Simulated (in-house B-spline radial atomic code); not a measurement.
No⁺ is squeezed into an impenetrable sphere of radius R (the orbitals vanish at R). Method: Dirac-Hartree-Fock, average of configuration, Fermi nucleus of rms radius 5.89892 fm. Calculated with a B-spline radial code for spherical atoms.

Energies in eV above the free ion in [Rn] 5f14 7s1:

| R (bohr) | highest level (eV) | [Rn] 5f14 7s1 | [Xe] 4f14 5d10 5f14 6s2 6p5 7s1 7f1 | [Rn] 5f14 7p1 |
| --- | --- | --- | --- | --- |
| 8.95 | -11.9 | 0.02351 | 45.92 | 4.287 |
| 5.94 | -11 | 0.9109 | 63.58 | 7.164 |
| 4.85 | -8.86 | 3.259 | 82.52 | 12.2 |
| 4.57 | -7.67 | 4.607 | 90.43 | 14.7 |
| 3.36 | 7.77 | 26.06 | 164.8 | 45.99 |
| 3.04 | 19.1 | 45.55 | 211.3 | 70.48 |
| 2.76 | 35.3 | 77.74 | 276.1 | 108.5 |
| 2.09 | 133 | 343.9 | 686 | 398.7 |
| 1.65 | 333 | 1125 | 1674 | 1212 |
| 1.55 | 417 | 1522 | 2143 | 1620 |

Question: Does [Xe] 4f14 5d10 5f14 6s2 6p5 7s1 7f1 fall below [Rn] 5f14 7s1 under compression?

Answer: No, it stays above over the whole range.

Question: Does [Rn] 5f14 7p1 fall below [Rn] 5f14 7s1 under compression?

Answer: No, it stays above over the whole range.

The highest level is first positive in the row R = 3.36 bohr, pushed up by confinement above the zero of the free ion's potential. Each configuration is held fixed and needn't be the lowest in the sphere.

Cost: 31 timed runs behind this took 0.69 to 2.3 s of wall time each (median 0.86 s), on one thread (processor not recorded).
